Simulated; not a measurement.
Total energies of Cu(PH3)(NCS) (CH3CuNPS) from the program at PBE-D4/def2-TZVPD, gas phase (1 Eh = 27.2114 eV = 2625.5 kJ/mol). The reference geometry is relaxed at PBE-D4/def2-SVP.

```xyz
8

Cu    0.075    0.079   -0.118
P    -0.907   -0.986    1.468
H    -0.315   -2.181    1.987
H    -2.228   -1.496    1.262
H    -1.144   -0.327    2.717
N     0.899    0.973   -1.449
C     1.446    1.571   -2.340
S     2.174    2.369   -3.526
```

| state | geometry | energy (Eh) |
| --- | --- | --- |
| charge 0 singlet | reference | -2474.17645 |
| charge -1 doublet | reference | -2474.18134 |

**Question.** Work out the vertical electron affinity, to the doublet.

**Answer.** E(charge 0 singlet) − E(charge -1 doublet) = -2474.17645 − (-2474.18134) = 0.00489 Eh = 0.13 eV.

At PBE-D4/def2-TZVPD the highest occupied level of the charge -1 doublet lies above zero (up to 1.94 eV). By energy differences its removal costs 0.13 eV (vertical, to the charge 0 singlet, at PBE-D4/def2-TZVPD); a positive level beside a positive removal energy at the same level points to self-interaction error. At PBE-D4/def2-TZVPD the gap within one spin of the charge -1 doublet nearly closes, so an electron or hole may be smeared out by delocalisation error.

Time and hardware: of two timed runs behind this (PBE-D4/def2-TZVPD single point; inputs of 8 atoms), the shorter took 2.6 s of wall time and the longer 15 s, on 4 threads of Arm Neoverse V2. Launch command: `dft run in.yaml --threads 4 --pin off --events-out ev --progress --plain --max-ram 3916MiB`. The hosts were shared, and the program was a development build.
